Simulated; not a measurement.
Consider the redistribution: `C#C[SiH2]F` + `[F][GaH][CH2]S` → `C#C[SiH](F)F` + `S[CH2][GaH2]`.

Computed with an electronic-structure code on PBE0-D4/def2-TZVP structures; ΔE is electronic, products minus reactants. CBS: MP2 limit from def2 TZ/QZ plus the TZ coupled-cluster correction, frozen cores. This one scheme is used for every species. DFT in def2-TZVPP. For Ga outer-core shells are correlated without core-valence functions, which leaves a few kJ/mol of doubt a bond. Scalar relativity is left out up to krypton. One conformer a species, not always the lowest. Close contacts that the SMILES don't draw, and that count in the energies: S···Ga 2.77 Å in `[F][GaH][CH2]S`; Ga···S 2.62 Å in `S[CH2][GaH2]`.

(1) Is it downhill or uphill in electronic energy at CCSD(T)/CBS, and by how much? (Best estimate.)

(2) What do these levels give: PBE-D4, PBE0-D4, ωB97X-V, RPA@PBE/def2-TZVPP, CCSD/def2-SVP, SCS-MP2/def2-TZVPP? (Best estimate.)

Largest T1 diagnostic among the species: 0.013.

Results:

(1) The program gave: Downhill: ΔE = -0.64 eV.

(2) The calculation gave: PBE-D4 -0.55, PBE0-D4 -0.60, ωB97X-V -0.56, RPA@PBE/def2-TZVPP -0.59, CCSD/def2-SVP -0.35, SCS-MP2/def2-TZVPP -0.57 eV.

At CCSD(T), def2-SVP lies +0.29 eV from the extrapolated value and def2-TZVPP +0.03 eV. In def2-TZVPP, CCSD(T) changes the Hartree–Fock value by −0.05 eV (the triples alone add −0.00 eV) and MP2 changes it by −0.05 eV. Leaving LDA and LC-ωPBE aside and taking each functional with its dispersion term where it has one, the values, not all of them listed here, spread over 0.19 eV, from B97M-V to BLYP-D4. LDA lies −0.15 eV from PBE without D4.

Wall-clock times of runs on species here (7 to 8 atoms): BLYP-D4/def2-TZVPP single point (4 runs), 1.8 to 2.7 s each; CCSD(T)/def2-SVP single point (4 runs), 1.9 to 4.2 s each; B97M-V/def2-TZVPP single point (4 runs), 7.5 to 11 s each; PBE0-D4/def2-TZVP vibrational analysis (4 runs), 67 s to 4.4 min each. They ran on 2 to 4 threads of Arm Neoverse V1 or Arm Neoverse V2 (where recorded). Some hosts were shared, and the program was a development build.
